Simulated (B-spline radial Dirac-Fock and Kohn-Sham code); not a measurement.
These are calculated numbers from a B-spline atomic structure program; the model is Dirac-Fock ΔSCF + Breit + QED. Free neutral atoms.

Question: Order these X-ray lines by photon energy, lowest first.
A. Hg Lα1
B. Pu Lℓ
C. Bi Lβ4
D. Ta Lγ2
E. Tb Lβ6
F. Ta Lβ2

Answer: E (7109.2 eV), F (9649.1 eV), A (9987.5 eV), D (11216.6 eV), B (12115.4 eV), C (12691.9 eV).
